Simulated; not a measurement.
# From O to Se: the HOMO–LUMO gap

One atom is swapped for its congeners: C4H8O (ethyl vinyl ether) `C=COCC`; C4H8S (ethyl vinyl sulfide) `C=CSCC`; C4H8Se `C=C[Se]CC`. All are singlets with charge 0.

Shapes, held fixed at every level: PBE0-D4/def2-TZVP. Flexible molecules stand in one conformer, not always the lowest. Programs: an electronic-structure code. Values in eV.

```json
{"level": "PBE-D4/def2-TZVPP", "C4H8O": "5.38", "C4H8Se": "3.93"}
{"level": "r2SCAN-D4/def2-TZVPP", "C4H8O": "5.85", "C4H8Se": "4.33"}
{"level": "B3LYP-D4/def2-TZVPP", "C4H8O": "7.13", "C4H8Se": "5.50"}
{"level": "PBE0-D4/def2-TZVPP", "C4H8O": "7.62", "C4H8Se": "5.92"}
{"level": "wB97M-V/def2-TZVPP", "C4H8O": "11.70", "C4H8Se": "10.05"}
{"level": "wB97X-V/def2-TZVPP", "C4H8O": "12.21", "C4H8Se": "10.31"}
```

(1) Estimate the column for C4H8S from its neighbours.

Answers

(1) The mean of the neighbours at wB97X-V/def2-TZVPP is 11.26 eV, against 10.57 from the run: the member lies nearer Se. All rows: PBE-D4/def2-TZVPP 4.10; r2SCAN-D4/def2-TZVPP 4.50; B3LYP-D4/def2-TZVPP 5.71; PBE0-D4/def2-TZVPP 6.14; wB97M-V/def2-TZVPP 10.31; wB97X-V/def2-TZVPP 10.57 eV. At wB97X-V/def2-TZVPP the HOMO–LUMO gap falls at every step, from 12.21 to 10.31 eV. Every level shows the same order. Relativity is left out for Se unless named. Orbital gaps aren't excitation energies, and the LUMO depends on the basis.

Run times: 18 timed runs behind this (inputs of 13 atoms) took 2.7 to 23 s of wall time each (median 7.5 s), on 2 to 4 threads of AMD EPYC 7R13 or Arm Neoverse V1, plus one NVIDIA H100 GPU for 6 of the runs. The hosts and some GPUs were shared, so the times are rough. The program was a development build.
